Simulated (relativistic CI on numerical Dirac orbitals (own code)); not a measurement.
# Electric-dipole transitions in Th LXXIX

Calculated at this level of theory: Dirac-Coulomb-Breit CI, KLI orbitals optimised for each configuration, QED by a radiative potential, unscaled Slater integrals (own radial code, finite nucleus).

Configuration list (outside the closed core [Ne]): 3s2, 3s.3p, 3p2, 3s.3d, 3d2, 3p.3d, 3p.4s, 3d.4s, 3s.4s, 3s.4p, 3s.4d, 3s.4f, 3s.5s, 3s.5p, 4s2, 3s.5d, 3s.5f, 3s.5g, 3s.6s, 3s.6p, 3s.6d. Levels of other configurations are missing.

| λ vac (nm) | Lower | Upper | A (s⁻¹) | log gf | S velocity/length |
| --- | --- | --- | --- | --- | --- |
| 0.18456 | 3s.3p 3P°_2 [5] | 3s.5d 3D_3 [66] | 1.48e+14 | -0.28 | 0.97 |
| 0.19158 | 3s.3d 3D_1 [9] | 3s.5f 3F°_2 [68] | 1.78e+14 | -0.31 | 0.98 |
| 0.19224 | 3s.3d 3D_2 [10] | 3s.5f 3F°_3 [69] | 1.46e+14 | -0.25 | 0.98 |
| 0.19722 | 3s.3d 3D_3 [11] | 3s.5f 3F°_4 [70] | 1.98e+14 | 0.02 | 0.98 |
| 0.19782 | 3s.3d 1D_2 [13] | 3s.5f 1F°_3 [71] | 1.89e+14 | -0.11 | 0.98 |
| 0.22080 | 3s.3p 3P°_0 [2] | 3s.4d 3D_1 [44] | 1.35e+14 | -0.53 | 0.98 |
| 0.22160 | 3s.3p 3P°_1 [3] | 3s.4d 3D_2 [45] | 1.99e+14 | -0.14 | 0.98 |
| 0.23290 | 3s2 1S_0 [1] | 3s.4p 3P°_1 [39] | 1.08e+14 | -0.58 | 0.99 |
| 0.26117 | 3s.3p 3P°_2 [5] | 3s.4d 3D_3 [46] | 2.80e+14 | 0.30 | 0.98 |
| 0.26370 | 3s.3p 1P°_1 [6] | 3s.4d 1D_2 [47] | 2.50e+14 | 0.11 | 0.99 |
| 0.27154 | 3p2 1D_2 [7] | 3s.4f 3F°_3 [49] | 1.41e+14 | 0.04 | 0.99 |
| 0.27374 | 3s.3d 3D_1 [9] | 3s.4f 3F°_2 [48] | 5.00e+14 | 0.45 | 0.99 |
| 0.27495 | 3s.3d 3D_2 [10] | 3s.4f 3F°_3 [49] | 4.10e+14 | 0.51 | 0.99 |
| 0.28420 | 3s.3d 3D_3 [11] | 3s.4f 3F°_4 [50] | 5.71e+14 | 0.79 | 0.99 |
| 0.28509 | 3s.3d 1D_2 [13] | 3s.4f 1F°_3 [51] | 5.39e+14 | 0.66 | 0.98 |
| 0.30454 | 3s.3p 3P°_2 [5] | 3s.4s 3S_1 [36] | 1.19e+14 | -0.30 | 0.98 |
| 0.57466 | 3s.4p 3P°_2 [42] | 3s.5d 3D_3 [66] | 5.30e+13 | 0.26 | 1.00 |
| 0.59435 | 3s.4d 3D_2 [45] | 3s.5f 3F°_3 [69] | 9.43e+13 | 0.54 | 1.00 |
| 0.59440 | 3s.4d 3D_1 [44] | 3s.5f 3F°_2 [68] | 8.56e+13 | 0.36 | 1.00 |
| 0.61443 | 3s.4d 1D_2 [47] | 3s.5f 1F°_3 [71] | 9.64e+13 | 0.58 | 1.00 |
| 0.61449 | 3s.4d 3D_3 [46] | 3s.5f 3F°_4 [70] | 1.01e+14 | 0.71 | 1.00 |
| 0.62911 | 3s.4f 3F°_2 [48] | 3s.5g 3G_3 [72] | 1.57e+14 | 0.81 | 1.00 |
| 0.63020 | 3s.4f 3F°_3 [49] | 3s.5g 3G_4 [73] | 1.62e+14 | 0.94 | 1.00 |
| 0.63776 | 3s.4f 3F°_4 [50] | 3s.5g 3G_5 [74] | 1.67e+14 | 1.05 | 1.00 |
| 0.64005 | 3s.4f 1F°_3 [51] | 3s.5g 1G_4 [75] | 1.62e+14 | 0.95 | 1.00 |
| 1.0045 | 3p.3d 3F°_2 [12] | 3d2 3F_2 [27] | 9.53e+12 | -0.14 | 1.00 |
| 1.0068 | 3s.3p 3P°_1 [3] | 3s.3d 3D_2 [10] | 1.91e+13 | 0.16 | 1.02 |
| 1.0086 | 3s.3p 3P°_0 [2] | 3s.3d 3D_1 [9] | 6.93e+12 | -0.50 | 1.03 |
| 1.0178 | 3p2 3P_0 [4] | 3p.3d 3D°_1 [14] | 1.24e+13 | -0.24 | 1.03 |
| 1.0192 | 3p.3d 3F°_3 [16] | 3d2 1G_4 [31] | 8.31e+12 | 0.07 | 1.09 |
| 1.0203 | 3p2 1D_2 [7] | 3p.3d 3D°_2 [19] | 9.74e+12 | -0.12 | 1.01 |
| 1.0236 | 3s.3p 3P°_2 [5] | 3p2 3P_2 [17] | 1.22e+13 | -0.02 | 0.99 |
| 1.0290 | 3s.3d 3D_3 [11] | 3p.3d 3D°_3 [25] | 6.76e+12 | -0.12 | 0.99 |
| 1.0307 | 3s.3p 3P°_0 [2] | 3p2 3P_1 [8] | 7.54e+12 | -0.44 | 1.00 |
| 1.0332 | 3s.3d 1D_2 [13] | 3p.3d 1P°_1 [26] | 1.26e+13 | -0.22 | 0.92 |
| 1.0349 | 3s2 1S_0 [1] | 3s.3p 1P°_1 [6] | 1.66e+13 | -0.10 | 1.01 |
| 1.0448 | 3p.3d 3D°_1 [14] | 3d2 3F_2 [27] | 8.68e+12 | -0.15 | 1.05 |
| 1.0488 | 3s.3d 3D_1 [9] | 3p.3d 3D°_2 [19] | 6.29e+12 | -0.28 | 1.00 |
| 1.0587 | 3s.3d 3D_2 [10] | 3p.3d 3F°_3 [20] | 1.89e+13 | 0.35 | 1.02 |
| 1.0621 | 3s.3d 3D_3 [11] | 3p.3d 3F°_4 [23] | 1.13e+13 | 0.23 | 1.00 |
| 1.0660 | 3s.3p 1P°_1 [6] | 3p2 3P_2 [17] | 1.19e+13 | 0.01 | 1.00 |
| 1.0685 | 3s.3d 1D_2 [13] | 3p.3d 3P°_2 [24] | 9.22e+12 | -0.10 | 0.97 |
| 2.5348 | 3s.4s 3S_1 [36] | 3s.4p 3P°_2 [42] | 2.88e+12 | 0.14 | 0.98 |
| 2.5921 | 3s.3p 3P°_2 [5] | 3s.3d 3D_3 [11] | 6.78e+11 | -0.32 | 1.06 |
| 2.6273 | 3p2 3P_2 [17] | 3p.3d 3D°_3 [25] | 1.12e+12 | -0.09 | 1.09 |

Terms are leading LS components. Brackets give the number of a level in order of energy, since labels repeat. The list gives strong lines, with weight on those to low levels. Levels whose partners in the same complex of configurations lie outside the list can be far off, and so can their lines. Rates are taken at the computed energies, electric ones in the length gauge. A velocity-to-length ratio far from 1 marks an uncertain rate.

At this charge energies of transitions that change n are usually good to better than 1 %, and those within a shell (Δn = 0) to a few per cent.

Q: From the table, what is the radiative lifetime of 3s.5d 3D_3?

A: The listed rates from this level add up to about 2.01e+14 s⁻¹, 98 % of its decay; with all channels τ = 4.89e-15 s.

LS names give the leading component of a level, which can be under half, so a name can repeat, a term be missing and a line seem to break the LS rules.

Cost: the run behind this took 1 s (wall time) on one thread (processor not recorded).
